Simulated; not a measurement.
The numbers below are computed, except where a source is named.
All-electron atom: Bh III in [Rn] 5f14 6d4 6f1 (not the ground configuration).

Level of theory: scalar-relativistic Kohn-Sham, LDA (Slater exchange, Perdew-Wang correlation), spin-polarised, spherical densities, finite nucleus; open shells are filled with parallel spins first (spin-orbit coupling, left out, can overturn this in heavy ions); Fermi nuclear charge, rms radius 5.97 fm (estimated from 0.836 A^(1/3) + 0.57 fm) (a radial shooting solver on a logarithmic mesh with Libxc functionals).

Energy parts (Ry):
part                        energy
total                  -82917.2405
kinetic                105705.3353
electron-nucleus      -217239.5667
Hartree                 29827.4082
exchange-correlation    -1210.4174

Orbitals (lengths in bohr, moments of r in powers of bohr; r(max) is where P^2 peaks):
orbital  occ.  eigenvalue (Ry)    r(max)      <r^2>   <1/r>
1s up       1        -12477.53  0.005946  0.0001651   166.7
1s down     1        -12477.53  0.005946  0.0001651   166.7
2s up       1        -2485.439   0.03750   0.002415   39.38
2s down     1        -2485.431   0.03750   0.002415   39.38
2p up       3        -1927.767   0.03390   0.002398   29.46
2p down     3        -1927.760   0.03390   0.002398   29.46
3s up       1        -658.2700    0.1077    0.01561   14.20
3s down     1        -658.2664    0.1077    0.01561   14.20
3p up       3        -508.3667    0.1147    0.01809   11.50
3p down     3        -508.3630    0.1147    0.01809   11.50
3d up       5        -408.0194   0.09467    0.01533   10.43
3d down     5        -408.0138   0.09467    0.01533   10.43
4s up       1        -183.7922    0.2387    0.07005   6.227
4s down     1        -183.7855    0.2387    0.07005   6.227
4p up       3        -135.1692    0.2633    0.08642   5.188
4p down     3        -135.1628    0.2633    0.08642   5.188
4d up       5        -96.96274    0.2659    0.09316   4.660
4d down     5        -96.95533    0.2659    0.09316   4.660
4f up       7        -60.10142    0.2249    0.08551   4.312
4f down     7        -60.09443    0.2249    0.08551   4.313
5s up       1        -46.36985    0.4787     0.2754   2.932
5s down     1        -46.35528    0.4787     0.2754   2.932
5p up       3        -30.36862    0.5429     0.3640   2.437
5p down     3        -30.35485    0.5429     0.3639   2.437
5d up       5        -16.78507    0.6002     0.4779   2.065
5d down     5        -16.76948    0.6002     0.4773   2.066
5f up       7         -4.35787    0.6865     0.8159   1.574
5f down     7         -4.31958    0.6859     0.8027   1.582
6s up       1         -8.89293    0.9753      1.236   1.280
6s down     1         -8.81871    0.9730      1.223   1.288
6p up       3         -4.94202     1.189      1.963  0.9836
6p down     3         -4.80798     1.182      1.930  0.9940
6d up       4         -1.92909     1.608      4.189  0.6614
6d down     0         -1.73866     1.591      4.221  0.6646
6f up       1         -0.50002     4.202      27.15  0.2462
6f down     0         -0.41726     4.952      36.26  0.2102

The highest occupied level is 6f up at -6.803 eV. The configuration is held as typed, so some empty levels lie below it. The electron density at the nucleus is 2.554e+07 e/bohr^3 (large components only). Summed over all electrons, <r^2> = 79.99 bohr^2, which gives a Langevin (diamagnetic) susceptibility term of -63.4 x 10^-6 cm^3/mol. Spin moment in Bohr magnetons: 5. The spin density at the nucleus is -111.4 e/bohr^3 (1s -1.1, 2s -5.6, 3s 1.5, 4s 2.2, 5s 0.0, 6s -108.4).

Timing: the calculation behind this took 0.36 s (wall time) on one thread (processor not recorded).
